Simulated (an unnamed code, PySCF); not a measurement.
C2H6F2INSi, singlet, at a GFN2-xTB geometry (all electrons, no relativity), with bond 6-4 at 1.4 times its length. Base run: CASSCF(4,3)/STO-3G run with PySCF.

The PySCF input:
```python
from pyscf import gto, scf, mcscf
import numpy

mol = gto.M(
    atom='''
C    -2.684840    1.115260   -0.148514
N    -1.908514    0.039942   -0.726151
C    -2.555899   -1.249142   -0.617459
Si   -0.231245    0.169093   -0.916146
F     0.111627    1.596871   -1.518340
F     0.437706   -1.296435   -2.446335
I     1.163827   -0.146292    1.057605
H    -2.829519    0.971742    0.927590
H    -3.664387    1.148244   -0.629064
H    -2.182255    2.064651   -0.313193
H    -2.692436   -1.541947    0.429036
H    -1.960253   -2.006191   -1.120585
H    -3.536378   -1.199067   -1.094619
''',
    basis='sto-3g',
    charge=0,
    spin=0,
    verbose=4,
)

mf = scf.RHF(mol)
mf.kernel()
mc = mcscf.CASSCF(mf, 3, 4)
mc.fix_spin_(ss=0.0)
mc.kernel()
occ = numpy.linalg.eigvalsh(mc.fcisolver.make_rdm1(mc.ci, mc.ncas, mc.nelecas))[::-1]
ss = mc.fcisolver.spin_square(mc.ci, mc.ncas, mc.nelecas)[0]
print('natural occupations', occ.round(4), ' <S^2>', round(ss, 4))
```

Programs used: unnamed code, PySCF; a row that names a program was run with it.

Each row names what was changed in the base input (with any setting that the change needs).

| change | ΔE vs base (mEh) | natural occupations | <S^2> of the state | outcome |
|---|---|---|---|---|
| base | 0.000 | 2.00 1.78 0.22 | 0.00 | converged |
| active space = 6 electrons, 7 orbitals | -31.163 | 1.98 1.98 1.78 0.22 0.02 0.02 0.00 | 0.00 | converged |
| orbitals = fixed (CASCI); correction = SC-NEVPT2 | (withheld) | (withheld) | 0.00 | converged |
| active space = 6 electrons, 6 orbitals | - | - | - | not converged |
| code = unnamed; correction = SC-NEVPT2, all electrons | (withheld) | - | - | converged |
| active space = 2 electrons, 2 orbitals | 0.882 | 1.78 0.22 | 0.00 | converged |
| start = MP2 natural orbitals | 0.000 | 2.00 1.78 0.22 | 0.00 | converged |
| code = unnamed | 0.029 | - | - | converged |
| active space = 10 electrons, 9 orbitals | - | - | - | not converged |
| conv_tol = 1e-5 | 0.873 | 2.00 1.78 0.22 | 0.00 | converged |
| fix_spin_ = off | 0.000 | 2.00 1.78 0.22 | 0.00 | converged |

**Question.** What belongs in the gaps?

**Answer.** 
- orbitals = fixed (CASCI); correction = SC-NEVPT2, ΔE vs base (mEh): -180.0
- orbitals = fixed (CASCI); correction = SC-NEVPT2, natural occupations: 2.00 1.97 0.03
- code = unnamed; correction = SC-NEVPT2, all electrons, ΔE vs base (mEh): -197.7

Active orbitals are taken around the Fermi level unless the row says otherwise; CASSCF can end in different local minima, and two programs can end on different orbitals. State-averaged rows give the lowest state.
